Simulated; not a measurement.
A set of 12 reactions (substitution), with CCSD(T)/CBS values in kJ/mol:

| reaction | ΔE |
| --- | --- |
| `CSC(C)N` + `O[CH2][GaH2]` → `CO[CH2][GaH2]` + `CC(N)S` | 44.2 |
| `OC[SiH](F)S` + H–F → `FC[SiH](F)S` + H₂O | 5.8 |
| `CC(F)(F)CF` + `C[O][Mg][OH]` → `C[O][Mg][O]C` + `FCC(F)F` | 90.0 |
| `NB(F)[CH2][GeH3]` + `C1=CN1` → `[GeH3][CH2]N1C=C1` + `NBF` | 77.2 |
| `BNCCN` + H₂Te → `BNC[TeH]` + CH₃NH₂ | 11.3 |
| `C=NB(C)[SiH3]` + `OC1=C(F)C1` → `COC1=C(F)C1` + `C=NB[SiH3]` | 84.0 |
| `OBCCO` + H₂Te → `OC[TeH]` + `CBO` | -8.6 |
| `N=[C](F)[GeH3]` + H₂S → `N=[C](S)[GeH3]` + H–F | -21.1 |
| `OC[SiH](F)F` + `[OH][AlH2]` → `F[SiH](F)C[O][AlH2]` + H₂O | -3.3 |
| `BC[CH2][ZnH]` + H₂S → `S[CH2][ZnH]` + `BC` | -6.9 |
| `C[SiH](F)[GeH3]` + `C[O][Mg][OH]` → `C[O][Mg][O]C` + `F[SiH2][GeH3]` | 110.5 |
| `CC=[Se]` + CH₃NH₂ → `CNC=[Se]` + CH₄ | -75.8 |

Isolated molecules relaxed with PBE0-D4/def2-TZVP; ΔE leaves out vibrations. CBS: MP2 limit from def2 TZ/QZ plus the TZ coupled-cluster correction, frozen cores. This one scheme is used for every species. Functionals use def2-TZVPP. Elements past krypton have def2 core potentials. For Ga, Ge, Mg, Se, Te outer-core shells are correlated without core-valence functions, which leaves a few kJ/mol of doubt a bond. Scalar relativity is left out up to krypton. One conformer a species, not always the lowest.

**Question.** Give the mean, mean absolute and largest difference (level minus CCSD(T)/CBS, kJ/mol) for: r2SCAN-D4, PBE0-D4, ωB97X-V, r2SCAN, PBE0, HF/def2-TZVPP, MP2/def2-TZVPP, SCS-MP2/def2-TZVPP, CCSD/def2-TZVPP, HF/def2-QZVPP, MP2/def2-QZVPP, SCS-MP2/def2-QZVPP, MP2/CBS(def2), CCSD/CBS(def2). (Best estimate.)

**Answer.** The calculation gave: 
| level | mean | mean absolute | largest |
| --- | --- | --- | --- |
| r2SCAN-D4 | -0.6 | 4.5 | -19.9 |
| PBE0-D4 | -0.2 | 3.6 | -14.8 |
| ωB97X-V | 0.6 | 6.6 | 21.4 |
| r2SCAN | -0.7 | 4.9 | -19.1 |
| PBE0 | -0.1 | 4.8 | 13.5 |
| HF/def2-TZVPP | -1.9 | 13.0 | 34.4 |
| MP2/def2-TZVPP | 0.3 | 2.8 | -6.1 |
| SCS-MP2/def2-TZVPP | -1.1 | 2.9 | -5.4 |
| CCSD/def2-TZVPP | 1.4 | 5.0 | 12.1 |
| HF/def2-QZVPP | -2.3 | 13.0 | 34.9 |
| MP2/def2-QZVPP | -0.3 | 4.1 | -9.3 |
| SCS-MP2/def2-QZVPP | -1.6 | 1.7 | -4.5 |
| MP2/CBS(def2) | -0.5 | 5.5 | -12.6 |
| CCSD/CBS(def2) | 0.6 | 1.8 | 4.8 |

The largest T1 diagnostic in the set is 0.017, for `C=NB[SiH3]` (customary mark 0.02).

CCSD(T)/CBS is a level of theory with its own doubt, and the functionals carry their triple-zeta basis error, so these figures describe this set and don't rank the functionals.

Wall times of runs on species here (2 to 14 atoms): PBE0-D4/def2-TZVPP single point (41 runs), 0.15 to 6.5 s each on 2 to 4 threads; r2SCAN-D4/def2-TZVPP single point (41 runs), 0.45 to 9.5 s each on 2 to 4 threads; CCSD(T)/def2-QZVPP single point (9 runs), 0.75 s to 2.8 min each on 2 threads, plus one NVIDIA H100 GPU for 2 of the runs; MP2/def2-QZVPP single point (30 runs), 4.4 to 54 s each on 2 to 4 threads; PBE0-D4/def2-TZVP vibrational analysis (27 runs), 0.8 s to 5 min each on 2 to 4 threads; CCSD(T)/def2-TZVPP single point (39 runs), 0.25 s to 7.8 min each on 2 to 4 threads, plus one NVIDIA H100 GPU for one of the runs. They ran on various AMD EPYC, Arm Neoverse and Intel Xeon processors (where recorded). Some hosts and some GPUs were shared, and the program was a development build.
